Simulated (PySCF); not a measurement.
C2H9AlFN, neutral, multiplicity 1. Atoms are numbered in the order given.

```xyz
14

Al    -0.1394     0.1567     0.1438
F      0.5268     1.6612    -0.2819
C      0.3792    -0.5130     1.9188
H     -0.1751     0.0104     2.7169
H      1.4508    -0.3581     2.1342
H      0.1673    -1.5886     2.0526
C     -1.9130    -0.2172    -0.6194
H     -2.7016     0.3319    -0.0766
H     -2.1893    -1.2851    -0.5645
H     -1.9934     0.0910    -1.6764
N      1.1020    -0.9276    -1.1027
H      0.9590    -1.9370    -1.0577
H      2.0780    -0.7414    -0.8670
H      0.9643    -0.6373    -2.0720
```

The structure is a stationary point at PBE0-D3(BJ)/def2-SVP. The structure was generated by enumeration; whether it is a known compound was not checked.

Level of theory: PBE0-D3(BJ)/def2-SVP (PySCF 2.14.0).

Frequencies are harmonic and unscaled.

A small imaginary wavenumber (i) marks a very flat motion, where grid noise or a shallow saddle decides the sign.

```json
[
 {"mode": "1", "ν (cm⁻¹)": "30i", "IR (km/mol)": "0.0", "Raman (Å⁴/amu)": "0.0", "depolarisation": "–", "moving atoms (share of kinetic energy)": "H 99 %"},
 {"mode": "2", "ν (cm⁻¹)": "100", "IR (km/mol)": "0.1", "Raman (Å⁴/amu)": "0.0", "depolarisation": "–", "moving atoms (share of kinetic energy)": "H 98 %"},
 {"mode": "3", "ν (cm⁻¹)": "107", "IR (km/mol)": "0.2", "Raman (Å⁴/amu)": "0.0", "depolarisation": "–", "moving atoms (share of kinetic energy)": "H 97 %"},
 {"mode": "4", "ν (cm⁻¹)": "133", "IR (km/mol)": "6.2", "Raman (Å⁴/amu)": "0.5", "depolarisation": "0.75", "moving atoms (share of kinetic energy)": "H 32 %, C 28 %, N 20 %, F 18 %"},
 {"mode": "5", "ν (cm⁻¹)": "136", "IR (km/mol)": "6.8", "Raman (Å⁴/amu)": "0.6", "depolarisation": "0.75", "moving atoms (share of kinetic energy)": "H 35 %, N 28 %, C 26 %"},
 {"mode": "6", "ν (cm⁻¹)": "168", "IR (km/mol)": "0.5", "Raman (Å⁴/amu)": "0.9", "depolarisation": "0.53", "moving atoms (share of kinetic energy)": "H 36 %, C 28 %, Al 18 %, F 14 %"},
 {"mode": "7", "ν (cm⁻¹)": "209", "IR (km/mol)": "26.3", "Raman (Å⁴/amu)": "0.4", "depolarisation": "0.73", "moving atoms (share of kinetic energy)": "H 27 %, F 26 %, Al 21 %, N 16 %, C 10 %"},
 {"mode": "8", "ν (cm⁻¹)": "214", "IR (km/mol)": "8.5", "Raman (Å⁴/amu)": "0.9", "depolarisation": "0.75", "moving atoms (share of kinetic energy)": "F 40 %, C 22 %, H 21 %, Al 17 %"},
 {"mode": "9", "ν (cm⁻¹)": "413", "IR (km/mol)": "9.6", "Raman (Å⁴/amu)": "1.7", "depolarisation": "0.06", "moving atoms (share of kinetic energy)": "N 50 %, Al 28 %, H 19 %"},
 {"mode": "10", "ν (cm⁻¹)": "522", "IR (km/mol)": "1.8", "Raman (Å⁴/amu)": "1.5", "depolarisation": "0.75", "moving atoms (share of kinetic energy)": "H 86 %, C 9 %"},
 {"mode": "11", "ν (cm⁻¹)": "544", "IR (km/mol)": "2.0", "Raman (Å⁴/amu)": "14.7", "depolarisation": "0.10", "moving atoms (share of kinetic energy)": "C 60 %, H 26 %, F 8 %"},
 {"mode": "12", "ν (cm⁻¹)": "599", "IR (km/mol)": "3.4", "Raman (Å⁴/amu)": "1.3", "depolarisation": "0.75", "moving atoms (share of kinetic energy)": "H 66 %, C 29 %"},
 {"mode": "13", "ν (cm⁻¹)": "606", "IR (km/mol)": "34.0", "Raman (Å⁴/amu)": "1.3", "depolarisation": "0.42", "moving atoms (share of kinetic energy)": "H 72 %, N 13 %"},
 {"mode": "14", "ν (cm⁻¹)": "640", "IR (km/mol)": "2.2", "Raman (Å⁴/amu)": "1.6", "depolarisation": "0.75", "moving atoms (share of kinetic energy)": "H 62 %, C 23 %, Al 9 %"},
 {"mode": "15", "ν (cm⁻¹)": "689", "IR (km/mol)": "16.0", "Raman (Å⁴/amu)": "1.3", "depolarisation": "0.71", "moving atoms (share of kinetic energy)": "H 56 %, F 23 %, C 17 %"},
 {"mode": "16", "ν (cm⁻¹)": "697", "IR (km/mol)": "135.9", "Raman (Å⁴/amu)": "0.5", "depolarisation": "0.71", "moving atoms (share of kinetic energy)": "H 65 %, C 22 %, Al 12 %"},
 {"mode": "17", "ν (cm⁻¹)": "738", "IR (km/mol)": "215.2", "Raman (Å⁴/amu)": "0.3", "depolarisation": "0.75", "moving atoms (share of kinetic energy)": "H 41 %, Al 37 %, C 16 %"},
 {"mode": "18", "ν (cm⁻¹)": "839", "IR (km/mol)": "192.0", "Raman (Å⁴/amu)": "0.1", "depolarisation": "0.41", "moving atoms (share of kinetic energy)": "Al 48 %, F 32 %, H 14 %"},
 {"mode": "19", "ν (cm⁻¹)": "1212", "IR (km/mol)": "79.6", "Raman (Å⁴/amu)": "2.3", "depolarisation": "0.16", "moving atoms (share of kinetic energy)": "H 80 %, C 17 %"},
 {"mode": "20", "ν (cm⁻¹)": "1214", "IR (km/mol)": "59.4", "Raman (Å⁴/amu)": "0.7", "depolarisation": "0.75", "moving atoms (share of kinetic energy)": "H 78 %, C 22 %"},
 {"mode": "21", "ν (cm⁻¹)": "1222", "IR (km/mol)": "133.1", "Raman (Å⁴/amu)": "1.8", "depolarisation": "0.33", "moving atoms (share of kinetic energy)": "H 82 %, N 14 %"},
 {"mode": "22", "ν (cm⁻¹)": "1422", "IR (km/mol)": "0.8", "Raman (Å⁴/amu)": "15.3", "depolarisation": "0.75", "moving atoms (share of kinetic energy)": "H 95 %"},
 {"mode": "23", "ν (cm⁻¹)": "1430", "IR (km/mol)": "1.3", "Raman (Å⁴/amu)": "10.8", "depolarisation": "0.75", "moving atoms (share of kinetic energy)": "H 96 %"},
 {"mode": "24", "ν (cm⁻¹)": "1431", "IR (km/mol)": "0.2", "Raman (Å⁴/amu)": "5.7", "depolarisation": "0.75", "moving atoms (share of kinetic energy)": "H 95 %"},
 {"mode": "25", "ν (cm⁻¹)": "1437", "IR (km/mol)": "2.5", "Raman (Å⁴/amu)": "15.4", "depolarisation": "0.75", "moving atoms (share of kinetic energy)": "H 96 %"},
 {"mode": "26", "ν (cm⁻¹)": "1619", "IR (km/mol)": "22.0", "Raman (Å⁴/amu)": "5.5", "depolarisation": "0.75", "moving atoms (share of kinetic energy)": "H 95 %"},
 {"mode": "27", "ν (cm⁻¹)": "1624", "IR (km/mol)": "29.0", "Raman (Å⁴/amu)": "4.9", "depolarisation": "0.74", "moving atoms (share of kinetic energy)": "H 95 %"},
 {"mode": "28", "ν (cm⁻¹)": "3030", "IR (km/mol)": "13.4", "Raman (Å⁴/amu)": "3.1", "depolarisation": "0.74", "moving atoms (share of kinetic energy)": "H 97 %"},
 {"mode": "29", "ν (cm⁻¹)": "3032", "IR (km/mol)": "3.5", "Raman (Å⁴/amu)": "267.8", "depolarisation": "0.00", "moving atoms (share of kinetic energy)": "H 97 %"},
 {"mode": "30", "ν (cm⁻¹)": "3123", "IR (km/mol)": "6.6", "Raman (Å⁴/amu)": "34.5", "depolarisation": "0.75", "moving atoms (share of kinetic energy)": "H 91 %, C 9 %"},
 {"mode": "31", "ν (cm⁻¹)": "3124", "IR (km/mol)": "32.0", "Raman (Å⁴/amu)": "135.3", "depolarisation": "0.72", "moving atoms (share of kinetic energy)": "H 91 %, C 9 %"},
 {"mode": "32", "ν (cm⁻¹)": "3129", "IR (km/mol)": "4.6", "Raman (Å⁴/amu)": "77.3", "depolarisation": "0.75", "moving atoms (share of kinetic energy)": "H 91 %, C 9 %"},
 {"mode": "33", "ν (cm⁻¹)": "3129", "IR (km/mol)": "22.6", "Raman (Å⁴/amu)": "130.4", "depolarisation": "0.74", "moving atoms (share of kinetic energy)": "H 91 %, C 9 %"},
 {"mode": "34", "ν (cm⁻¹)": "3496", "IR (km/mol)": "19.7", "Raman (Å⁴/amu)": "96.1", "depolarisation": "0.00", "moving atoms (share of kinetic energy)": "H 98 %"},
 {"mode": "35", "ν (cm⁻¹)": "3621", "IR (km/mol)": "48.8", "Raman (Å⁴/amu)": "54.2", "depolarisation": "0.75", "moving atoms (share of kinetic energy)": "H 92 %, N 8 %"},
 {"mode": "36", "ν (cm⁻¹)": "3629", "IR (km/mol)": "47.4", "Raman (Å⁴/amu)": "39.7", "depolarisation": "0.74", "moving atoms (share of kinetic energy)": "H 92 %, N 8 %"}
]
```
